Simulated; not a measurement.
Values are calculated unless marked as measured or tabulated.
Cf+, configuration [Rn] 5f10 7s1. Code: a radial shooting solver on a logarithmic mesh with Libxc functionals. Model: Dirac Kohn-Sham, PBE, spin-unpolarised, spherical densities, finite nucleus; open shells fill j = l - 1/2 first; Fermi nuclear charge, rms radius 5.84 fm (estimated from 0.836 A^(1/3) + 0.57 fm). Some entries of the table are withheld. Estimate them.

orbital  occ.  eigenvalue (eV)  <r^2> (bohr^2)
1s1/2       2              (1)       0.0002182
2s1/2       2        -25864.50        0.003177
2p1/2       2        -25031.33        0.002152
2p3/2       4        -19765.52        0.003309
3s1/2       2        -6662.623         0.02061
3p1/2       2        -6274.015         0.01836
3p3/2       4        -5040.720         0.02440
3d3/2       4        -4425.524         0.01816
3d5/2       6        -4184.899         0.01974
4s1/2       2        -1762.060         0.09429
4p1/2       2        -1581.807         0.09317
4p3/2       4        -1250.146          0.1192
4d3/2       4        -964.1032             (2)
4d5/2       6        -904.5680             (3)
4f5/2       6        -527.7373             (4)
4f7/2       8        -511.4223             (5)
5s1/2       2        -405.4047          0.3898
5p1/2       2        -331.8202          0.4168
5p3/2       4        -247.6248          0.5342
5d3/2       4        -139.6185          0.6534
5d5/2       6        -127.1115          0.7026
6s1/2       2         -62.2707           1.913
6p1/2       2         -40.6733           2.407
6p3/2       4         -27.7967           3.412
5f5/2       6         -11.2736           1.732
5f7/2       4          -9.6641           1.902
7s1/2       1          -9.3342           14.50
6d3/2       0              (6)           10.22
6d5/2       0              (7)           11.71
7p1/2       0          -5.9279           22.73
7p3/2       0          -4.8908           30.30

Answer. 
(1) 1s1/2 eigenvalue (eV): -135112.9
(2) 4d3/2 <r^2> (bohr^2): 0.1167
(3) 4d5/2 <r^2> (bohr^2): 0.1247
(4) 4f5/2 <r^2> (bohr^2): 0.1142
(5) 4f7/2 <r^2> (bohr^2): 0.1179
(6) 6d3/2 eigenvalue (eV): -6.8179
(7) 6d5/2 eigenvalue (eV): -6.2285

The run behind this took 0.28 s on one thread (processor not recorded).
